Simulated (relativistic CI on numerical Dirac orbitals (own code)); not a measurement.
Radial Dirac CI calculation of Xe8+.

Command:

```sh
python run_levels.py task.json out
```

Input:

```
atom Xe  Z=54  charge=8  electrons=46
nucleus A=132  rms_radius_fm=4.7859
hamiltonian dirac-coulomb  breit=on  qed=on  c_scale=0.8
orbitals kli  potential=per-configuration
slater_scale 1.2
correlation none
mixing on
grid step=0.0125 r_max=16.6
scf mixing=0.4 start=green max_iterations=150 tolerance=2e-08 node_fill=0.01
configurations
  [Kr] 4d10
  [Kr] 4d9 4f
end
```

Output:

```
SCF 1: [Kr] 4d10
 iter      energy (Ha)   residual   last orbital (Ha)
    1     -7501.224319   4.04e+00    -13.40851
    2     -7557.211419   1.68e+00     -8.98432
    3     -7568.608938   1.96e-01     -6.52043
    4     -7568.735256   1.11e-01     -6.72975
    5     -7568.773044   2.59e-02     -6.59597
    6     -7568.776509   1.24e-03     -6.54901
    7     -7568.776478   8.38e-04     -6.54783
    8     -7568.776456   4.30e-06     -6.54892
    9     -7568.776456   4.30e-06     -6.54893
   10     -7568.776456   2.34e-07     -6.54892
   11     -7568.776456   1.25e-08     -6.54892
SCF 2: [Kr] 4d9 4f
 iter      energy (Ha)   residual   last orbital (Ha)
    1     -7497.407920   4.05e+00     -9.18084
    2     -7554.171464   1.67e+00     -5.20564
    3     -7565.392839   2.04e-01     -3.44051
    4     -7565.545341   1.18e-01     -3.54143
    5     -7565.587464   2.90e-02     -3.42504
    6     -7565.592368   3.81e-03     -3.38186
    7     -7565.592309   1.71e-03     -3.38176
    8     -7565.592258   2.84e-05     -3.38389
    9     -7565.592258   2.94e-05     -3.38388
   10     -7565.592259   3.75e-07     -3.38383
   11     -7565.592259   6.15e-08     -3.38383
   12     -7565.592259   8.27e-10     -3.38383
orbital energies (Ha): 3p3/2 -37.7231  3d3/2 -28.9608  3d5/2 -28.2115  4s -12.1417  4p1/2 -10.3053  4p3/2 -9.5493  4d3/2 -6.6668  4d5/2 -6.5489
configuration averages (Ha): Dirac-Coulomb, Breit, QED
  4d10                         -7568.776456    9.254571    4.874338
  4d9 4f                       -7565.592259    9.250278    4.874718
levels: no., configuration, term, J, E (cm-1), weight
   1 4d10                   1S   0                0.0  1.00
   2 4d9 4f                 3P*  0           645862.4  1.00
   3 4d9 4f                 3P*  1           649757.7  0.97
   4 4d9 4f                 3P*  2           657443.6  0.90
   5 4d9 4f                 3H*  6           668493.7  1.00
   6 4d9 4f                 3H*  5           673390.6  0.79
   7 4d9 4f                 3F*  2           683371.2  0.38
   8 4d9 4f                 3D*  3           684138.0  0.51
   9 4d9 4f                 3H*  4           685202.4  0.77
  10 4d9 4f                 3F*  4           686985.0  0.87
  11 4d9 4f                 3D*  1           693509.3  0.97
  12 4d9 4f                 1H*  5           693523.4  0.47
  13 4d9 4f                 3D*  2           697568.4  0.51
  14 4d9 4f                 3D*  3           697739.1  0.38
lowest total energy -7554.647546 Ha
end: converged
```

Against the reference input this run has: speed of light × 0.8, node fill of the KLI weights 0.01, Slater scale 1.2. The reference run ends at -7421.984449 Ha with Breit and QED terms. With a changed speed of light or nuclear radius the levels are not those of the real ion, and the QED model is not rescaled.

Run time about 0.14 s of CPU on one thread of Neoverse-V2 (shared host).
